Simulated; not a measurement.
H₄Cl₄In₂N₂, singlet, geometry from GFN2-xTB (such geometries of metal compounds can be far from the true shape) (all electrons, no relativity); R2SCAN/STO-3G.

Here is a job for the program.
Input:
```yaml
crystal:
  periodic: [false, false, false]
  atoms:
    - {symbol: In, position_ang: [1.60340059, -0.04362226, 0.06404671]}
    - {symbol: In, position_ang: [-1.60346535, 0.04365752, -0.06237956]}
    - {symbol: N, position_ang: [0.04241190, 1.52914429, -0.02013736]}
    - {symbol: H, position_ang: [0.09114260, 2.12183435, -0.84704575]}
    - {symbol: H, position_ang: [0.02708830, 2.14314658, 0.79243672]}
    - {symbol: Cl, position_ang: [2.49145942, -0.02661017, 2.15188511]}
    - {symbol: Cl, position_ang: [2.62877690, -0.11291692, -1.95860021]}
    - {symbol: N, position_ang: [-0.04323039, -1.52869870, 0.04120631]}
    - {symbol: H, position_ang: [-0.02866424, -2.15584800, -0.76123077]}
    - {symbol: H, position_ang: [-0.09197042, -2.10782431, 0.87771585]}
    - {symbol: Cl, position_ang: [-2.65077688, 0.11334369, 1.94915951]}
    - {symbol: Cl, position_ang: [-2.46879435, 0.02582132, -2.15956494]}
basis:
  gaussian:
    orbitals: STO-3G
hamiltonian:
  xc: r2scan
```

Output, abridged:

```
Functional definition: r2SCAN
1327 factors; integrals over basis functions are off by at most 5.2e-5 eV
mean field evaluation 1: about -361953.7276 eV, gradient 3.4e1 eV
mean field evaluation 2: about -361955.1329 eV, gradient 3.0e1 eV
mean field evaluation 4: about -361959.0670 eV, gradient 2.2e0 eV
mean field evaluation 8: about -361959.0381 eV, gradient 4.7e-2 eV
mean field evaluation 16: about -361959.0381 eV, gradient 5.5e-6 eV
mean field -361959.03808592 eV, -13301.7493050095 hartree, gradient 5.5e-6 eV, S^2 0.000000; 0 other end points of the search recorded, 0 dependent functions left out
reference -361959.03809296 eV, -13301.7493052682 hartree; 92, 92 occupied and 12, 12 virtual orbitals, 1327 factors
Total energy: -361959.03809296 eV, -13301.7493052682 hartree
```
